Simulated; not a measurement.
The numbers below are computed, except where a source is named.
All-electron atom: Sr12+ in [Ar] 3d8. Level of theory: scalar-relativistic Kohn-Sham, LDA (Slater exchange, Perdew-Wang correlation), spin-unpolarised, spherical densities, finite nucleus; Fermi nuclear charge, rms radius 4.224 fm (a radial shooting solver on a logarithmic mesh with Libxc functionals).

Unscreened Slater integrals over Kohn-Sham orbitals (cm^-1).

integral     value
F0(3d,3d)   432630
F2(3d,3d)   214090
F4(3d,3d)   136230
F0(3d,3p)   418680
F2(3d,3p)   203090
G1(3d,3p)   237520
G3(3d,3p)   151060
F0(3d,3s)   418540
G2(3d,3s)   180930
F0(3d,2p)   570060
F2(3d,2p)   141820
G1(3d,2p)   119210
G3(3d,2p)    68176
F0(3p,3p)   411250
F2(3p,3p)   207380
F0(3p,3s)   410930
G1(3p,3s)   271270
F0(3p,2p)   552570
F2(3p,2p)   121950
G0(3p,2p)    47651
G2(3p,2p)    51064
F0(3s,3s)   411210
F0(3s,2p)   544230
G1(3s,2p)    48464
F0(2p,2p)  1332400
F2(2p,2p)   630560

Derived for the open shells (J is the average intra-shell exchange parameter used in DFT+U). 3d: Racah B = F2/49 - 5 F4/441 = 2825 cm^-1, C = 35 F4/441 = 10810 cm^-1, C/B = 3.83, F4/F2 = 0.636, J = (F2 + F4)/14 = 25020 cm^-1.

The calculation behind this took 0.06 s of wall time on one thread (processor not recorded).
